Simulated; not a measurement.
One group Y is varied and pulled off as a radical: Y-Te(OH). Isolated molecules, 0 K electronic values unless said otherwise. Each species was relaxed from one start; no search for lower structures was made at this level. In the def2 sets, heavy atoms carry core potentials. Strings in code marks are SMILES.

The hole reorganisation energy (four-point) from two functionals at the same geometries (B3LYP-D3(BJ)/def2-SVP), both: PBE-D3(BJ)/def2-TZVP and B3LYP-D3(BJ)/def2-TZVP. B3LYP has the VWN-RPA correlation part, as in Gaussian.

| species | PBE-D3(BJ)/def2-TZVP (eV) | B3LYP-D3(BJ)/def2-TZVP (eV) |
|---|---|---|
| Y = methyl (`C[Te]O` (C–Te–O–H torsion 91°)) | 0.596 | 0.558 |
| Y = isopropyl | 0.614 | 0.581 |
| Y = n-butyl | 0.590 | 0.558 |
| Y = tert-butyl | 0.640 | 0.612 |
| Y = 2,2,2-trifluoroethyl | 0.734 | 0.703 |
| Y = but-3-enyl (`C=CCC[Te]O`) | 0.548 | 0.551 |

Over these rows, drawn at random from the members with no instability flagged (it was tested for open shells, ions and some series alone), PBE minus B3LYP-D3(BJ): mean +0.026 eV, from -0.003 eV to +0.038 eV.
